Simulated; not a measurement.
Trial structure: GaH2, start shape: linear.

```xyz
3

Ga     0.0000     0.0000     0.0000
H      0.0000     0.0000     1.5351
H      0.0000     0.0000    -1.5351
```
Charge 0, spin multiplicity 2.

Calculation: frozen-core CCSD(T)/def2-TZVP, unrestricted.

After 3 energy evaluations the energy has fallen by 0.02 kcal/mol and the intended bonds are there, in a shape that is linear. The end point (D∞h): first-order saddle, 1186i cm⁻¹. The lowest imaginary mode moves mainly H2, H3. The symmetry of the start probably held the run here.
Followed downhill from there, the structure relaxes by a further 17.6 kcal/mol and now the bonds are those of the previous point, in a shape that is bent, 121° (now against before: Ga–H 1.59 against 1.53 Å; sorted bond angles differing by up to 59°). The end point (C2v): minimum.

Final geometry:
```xyz
3

Ga    -0.3922     0.0000     0.0000
H      0.3932     0.0000     1.3788
H      0.3932     0.0000    -1.3788
```

At the end point <S²> of the reference = 0.76. At the first point: This linear structure has bending modes that are not degenerate, as happens for one component of a Π or Δ state; one real determinant describes such a state only in part. At the first point: The multiplicity was held at 2; other spin states were not compared, and one may lie lower. Bonds are judged by distance (1.2 times the sum of covalent radii, 1.32 for bridging hydrogen, 1.5 where pieces are held stiffly; atoms across a flat four-ring of two O, N, S or halogen bridges, and doubly bridged s-block atoms, are not joined).
